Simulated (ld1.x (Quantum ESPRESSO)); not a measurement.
Pseudopotential generation for magnesium (Mg): TM, PBE, scalar-relativistic.

ld1.x (Quantum ESPRESSO) 7.5 input, shortened:

```
&input
   title='Mg', zed=12., rel=1, dft='PBE', iswitch=3,
   config='[Ne] 3s1 3p1 3d-2'
 /
 &inputp
   pseudotype=2, tm=.true., lloc=-2, rcloc=2.25,
   nlcc=.true.
 /
3
3S  1  0   1.00   0.00  1.85  1.85  0.0
3P  2  1   1.00   0.00  3.30  3.30  0.0
3D  3  2  -2.00  -0.10  1.94  1.94  0.0
 &test
   configts(1)='3s1 3p1'
 /
```

All-electron outer shells of the reference configuration (PBE, scalar-relativistic, ld1.x):

```tsv
shell	level (eV)	outermost node (bohr)	outermost maximum (bohr)
2s	-81.92	0.18	0.54
2p	-48.68	–	0.48
3s	-5.67	0.90	2.50
3p	-2.07	0.95	3.33
```

What the tests gave:

```json
{
  "Cutoffs needed": "6 Ry and 18 Ry (the cutoffs (Ry, on a coarse ladder) from which the occupation-weighted sum of valence levels, in a spherical-Bessel basis at the reference potential, stays within 10 and 1 mRy of its value at 400 Ry)",
  "Ghost test": "no extra level below or beside the all-electron valence levels (s, p, d, f tested) (spherical-Bessel basis up to 400 Ry, 20 bohr box)",
  "Largest excitation error": "+13 meV (all-electron minus pseudo) for 3s0 3p1, out of 5 test configurations"
}
```

Generation and tests took about 0.74 s on one core of a shared server CPU.
